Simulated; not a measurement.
Values are calculated unless marked as measured or tabulated.
All-electron atom: K in [Ar] 4s0.75 3d0.25 (fractional occupations, a model configuration).

Level of theory: Dirac Kohn-Sham, PBE, spin-unpolarised, spherical densities, point nucleus; open shells fill j = l - 1/2 first (a radial shooting solver on a logarithmic mesh with Libxc functionals).

Energy parts (hartree):
total: -602.06794
kinetic: 606.24358
electron-nucleus: -1433.00185
Hartree: 258.04138
exchange-correlation: -33.35104

Orbitals (lengths in bohr, moments of r in powers of bohr):
[
 {"orbital": "1s1/2", "occ.": "2", "eigenvalue (hartree)": "-129.4481", "<1/r>": "18.72"},
 {"orbital": "2s1/2", "occ.": "2", "eigenvalue (hartree)": "-13.00935", "<1/r>": "3.806"},
 {"orbital": "2p1/2", "occ.": "2", "eigenvalue (hartree)": "-10.38699", "<1/r>": "3.726"},
 {"orbital": "2p3/2", "occ.": "4", "eigenvalue (hartree)": "-10.28070", "<1/r>": "3.691"},
 {"orbital": "3s1/2", "occ.": "2", "eigenvalue (hartree)": "-1.32241", "<1/r>": "1.099"},
 {"orbital": "3p1/2", "occ.": "2", "eigenvalue (hartree)": "-0.72148", "<1/r>": "0.9602"},
 {"orbital": "3p3/2", "occ.": "4", "eigenvalue (hartree)": "-0.71167", "<1/r>": "0.9532"},
 {"orbital": "4s1/2", "occ.": "0.75", "eigenvalue (hartree)": "-0.09872", "<1/r>": "0.2627"},
 {"orbital": "4p1/2", "occ.": "0", "eigenvalue (hartree)": "-0.04053", "<1/r>": "0.1795"},
 {"orbital": "4p3/2", "occ.": "0", "eigenvalue (hartree)": "-0.04024", "<1/r>": "0.1787"},
 {"orbital": "5s1/2", "occ.": "0", "eigenvalue (hartree)": "-0.01620", "<1/r>": "0.08414"},
 {"orbital": "3d3/2", "occ.": "0.25", "eigenvalue (hartree)": "-0.00872", "<1/r>": "0.1250"},
 {"orbital": "3d5/2", "occ.": "0", "eigenvalue (hartree)": "-0.00871", "<1/r>": "0.1244"}
]

The highest occupied level is 3d3/2 at -0.237 eV. The configuration is held as typed, so some empty levels lie below it. The density falls to 0.001 e/bohr^3 at r = 4.11 bohr.

The calculation behind this took 0.15 s of wall time on one thread (processor not recorded).
